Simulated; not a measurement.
Geometry optimisation, UHF/def2-SVP.

Input file:

```yaml
crystal:
  periodic: [false, false, false]
  atoms:
    - { symbol: W, position_ang: [0.0, 0.0, 0.0] }
    - { symbol: H, position_ang: [0.0, 0.0, 1.97] }
    - { symbol: O, position_ang: [1.94, 0.0, 0.0] }
    - { symbol: H, position_ang: [2.2771, -0.9519, -0.0197] }
    - { symbol: O, position_ang: [0.0, 1.94, 0.0] }
    - { symbol: H, position_ang: [-0.6343, 2.2771, -0.71] }
    - { symbol: O, position_ang: [-1.94, 0.0, 0.0] }
    - { symbol: H, position_ang: [-2.2771, -0.1263, 0.9437] }
    - { symbol: Cl, position_ang: [0.0, -2.39, 0.0] }
    - { symbol: H, position_ang: [0.0, 0.0, -1.72] }
    - { symbol: F, position_ang: [0.0, 0.0, 3.19] }
magnetization:
  spin_polarized: true
  initial_magnetization: 1
basis:
  gaussian: { orbitals: def2-SVP }
hamiltonian:
  xc: hf
relax:
  f_tol: 0.15
  max_steps: 25
  restrain:
    - { distance: [1, 10], at: 0.92, k: 30.0 }
    - { distance: [0, 1], at: 2.92, k: 30.0 }
output:
  orbitals: {}
```

Command:

```bash
$ dft run input.yaml --threads 4 --pin off --max-ram 5120MiB --backend cpu --events-out ev --progress --plain --runs-dir out
```

**Question.** Where does it end, and by what steps?

**Answer.** It did not converge within its limit. The restraints hold the end off the free minimum; the threshold counts their pulls, which the force column leaves out. Restrained pairs: H2–F11 (1.22 → 0.93 Å), W1–H2 (1.97 → 2.92 Å). After 24 steps the energy has fallen by 5.150 eV (the restraints' own energy left out); H2 moved furthest, 1.29 Å. The start is strongly strained (largest force component 9 eV/Å), so its close contacts needn't be bonds.

```json
{"step": "0", "energy less start (eV)": "0.0000", "largest force component (eV/Å)": "8.865", "accepted": "yes"}
{"step": "1", "energy less start (eV)": "-2.5849", "largest force component (eV/Å)": "6.357", "accepted": "yes"}
{"step": "2", "energy less start (eV)": "-3.0761", "largest force component (eV/Å)": "8.305", "accepted": "yes"}
{"step": "3", "energy less start (eV)": "-3.9752", "largest force component (eV/Å)": "1.590", "accepted": "yes"}
{"step": "4", "energy less start (eV)": "-4.2569", "largest force component (eV/Å)": "3.123", "accepted": "yes"}
{"step": "5", "energy less start (eV)": "-4.3406", "largest force component (eV/Å)": "3.449", "accepted": "yes"}
{"step": "6", "energy less start (eV)": "-4.6352", "largest force component (eV/Å)": "1.214", "accepted": "yes"}
{"step": "7", "energy less start (eV)": "-4.7624", "largest force component (eV/Å)": "0.666", "accepted": "yes"}
{"step": "8", "energy less start (eV)": "-4.8460", "largest force component (eV/Å)": "2.236", "accepted": "yes"}
{"step": "9", "energy less start (eV)": "-4.9498", "largest force component (eV/Å)": "1.624", "accepted": "yes"}
{"step": "10", "energy less start (eV)": "-5.0023", "largest force component (eV/Å)": "1.172", "accepted": "yes"}
{"step": "11", "energy less start (eV)": "-4.9742", "largest force component (eV/Å)": "1.723", "accepted": "no"}
{"step": "12", "energy less start (eV)": "-5.0456", "largest force component (eV/Å)": "0.487", "accepted": "yes"}
{"step": "13", "energy less start (eV)": "-5.0575", "largest force component (eV/Å)": "0.448", "accepted": "yes"}
{"step": "14", "energy less start (eV)": "-5.0618", "largest force component (eV/Å)": "0.609", "accepted": "yes"}
{"step": "15", "energy less start (eV)": "-5.0693", "largest force component (eV/Å)": "0.503", "accepted": "yes"}
{"step": "16", "energy less start (eV)": "-5.0812", "largest force component (eV/Å)": "0.190", "accepted": "yes"}
{"step": "17", "energy less start (eV)": "-5.0668", "largest force component (eV/Å)": "1.506", "accepted": "no"}
{"step": "18", "energy less start (eV)": "-5.0917", "largest force component (eV/Å)": "0.424", "accepted": "yes"}
{"step": "19", "energy less start (eV)": "-5.0951", "largest force component (eV/Å)": "0.859", "accepted": "yes"}
{"step": "20", "energy less start (eV)": "-5.1183", "largest force component (eV/Å)": "0.388", "accepted": "yes"}
{"step": "21", "energy less start (eV)": "-5.1325", "largest force component (eV/Å)": "0.560", "accepted": "yes"}
{"step": "22", "energy less start (eV)": "-5.0725", "largest force component (eV/Å)": "2.851", "accepted": "no"}
{"step": "23", "energy less start (eV)": "-5.1433", "largest force component (eV/Å)": "0.444", "accepted": "yes"}
{"step": "24", "energy less start (eV)": "-5.1498", "largest force component (eV/Å)": "0.931", "accepted": "yes"}
```

```xyz
11
Properties=species:S:1:pos:R:3
W -0.119 -0.066 -0.147
H 0.276 1.153 2.475
O 1.704 -0.332 0.089
H 2.183 -1.140 0.205
O 0.003 1.803 0.281
H -0.017 2.519 -0.338
O -1.905 -0.222 0.306
H -2.478 -0.934 0.548
Cl -0.187 -2.490 -0.446
H -0.215 0.217 -1.793
F 0.120 0.240 2.474
```

Time of the run: 52 s on 4 threads of Intel(R) Xeon(R) 6975P-C (Granite Rapids), with other jobs on the host, peak memory 0.47 GiB.
